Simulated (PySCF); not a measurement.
Here is a job for PySCF.
```python
from pyscf import gto, scf, dft

mol = gto.M(
    atom='''
C     1.415049   -0.016651    0.025400
C     0.727510    1.192714    0.019921
C    -0.652788    1.179944   -0.005021
N    -1.308963    0.015402   -0.023495
C    -0.680123   -1.164260   -0.018905
C     0.699499   -1.209505    0.005694
H     2.494384   -0.029351    0.044773
H     1.256347    2.132614    0.034818
H    -1.236616    2.088810   -0.010348
H    -2.327549    0.027388   -0.041779
H    -1.284983   -2.059139   -0.034914
H     1.206275   -2.161591    0.009385
''',
    basis='sto-3g',
    charge=2,
    spin=3,
    verbose=4,
)

mf = dft.UKS(mol)
mf.xc = 'pbe'
mf.kernel()
```

Task: What does this run give for the HOMO energy, nuclear repulsion energy, Mulliken (on the basis functions themselves) charges in atom order, total energy, <S^2>?

Result: 
The HOMO energy is -14.77 eV and the nuclear repulsion energy is 217.2714 Eh. The Mulliken (on the basis functions themselves) charges in atom order comes out as C1 0.04, C2 0.10, C3 0.15, N4 -0.17, C5 0.15, C6 0.10, H7 0.24, H8 0.26, H9 0.25, H10 0.39, H11 0.25, H12 0.26 and the total energy comes out as -244.5648 Eh. The <S^2> is 3.753.

These values belong to the state on which the SCF converged, which isn't shown to be the lowest.
